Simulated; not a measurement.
Species: Fm II. Configuration: [Rn] 5f12 7s1. Calculated with a radial shooting solver on a logarithmic mesh with Libxc functionals: Dirac Kohn-Sham, PBE, spin-unpolarised, spherical densities, finite nucleus; open shells are shared between the two j in proportion to 2j + 1; Fermi nuclear charge, rms radius 5.89 fm (estimated from 0.836 A^(1/3) + 0.57 fm).

Spin-orbit splittings of the eigenvalues, e(l+1/2) - e(l-1/2), with zeta = 2 splitting/(2l+1) and mean radii in bohr:

shell  occ.  splitting (eV)  zeta (eV)  <r> j=l-1/2  <r> j=l+1/2
2p        6            5846       3897      0.03950      0.05089
3p        6            1376      917.4       0.1208       0.1412
3d       10           264.4      105.8       0.1211       0.1270
4p        6           373.6      249.0       0.2760       0.3147
4d       10           66.33      26.53       0.3084       0.3195
4f       14           18.42      5.264       0.3022       0.3075
5p        6           96.67      64.45       0.5843       0.6658
5d       10           14.29      5.717       0.7281       0.7561
5f       12           1.961     0.5603        1.098        1.144
6p        6           14.62      9.749        1.402        1.689

The calculation behind this took 0.18 s of wall time on one thread (processor not recorded).
